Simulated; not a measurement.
All-electron atom: Fm XXI in [Hg]. Method: scalar-relativistic Kohn-Sham, r2SCAN, spin-polarised, spherical densities, finite nucleus; meta-GGA in the generalised Kohn-Sham scheme; Fermi nuclear charge, rms radius 5.89 fm (estimated from 0.836 A^(1/3) + 0.57 fm); computed with a radial shooting solver on a logarithmic mesh with Libxc functionals.

Unscreened Slater integrals over Kohn-Sham orbitals (eV). They are taken over the spin-up orbitals. Empty in this configuration: 5f.

integral    value
F0(6s,6s)  23.938
F0(6s,5d)  27.408
G2(6s,5d)  4.7534
F0(6s,5p)  28.066
G1(6s,5p)  3.0107
F0(6s,5s)  28.695
G0(6s,5s)  1.8857
F0(6s,5f)  26.454
G3(6s,5f)  6.3509
F0(5d,5d)  35.369
F2(5d,5d)  18.831
F4(5d,5d)  12.985
F0(5d,5p)  37.089
F2(5d,5p)  19.628
G1(5d,5p)  24.673
G3(5d,5p)  15.700
F0(5d,5s)  38.677
G2(5d,5s)  17.509
F0(5d,5f)  33.042
F2(5d,5f)  17.139
F4(5d,5f)  11.622
G1(5d,5f)  21.272
G3(5d,5f)  13.550
G5(5d,5f)  9.8498
F0(5p,5p)  39.193
F2(5p,5p)  21.160
F0(5p,5s)  41.190
G1(5p,5s)  27.023
F0(5p,5f)  34.382
F2(5p,5f)  17.306
G2(5p,5f)  15.783
G4(5p,5f)  10.935
F0(5s,5s)  43.705
F0(5s,5f)  35.592
G3(5s,5f)  11.244
F0(5f,5f)  31.197
F2(5f,5f)  16.297
F4(5f,5f)  11.068
F6(5f,5f)  8.3130

Cost: the calculation behind this took 0.27 s of wall time on one thread (processor not recorded).
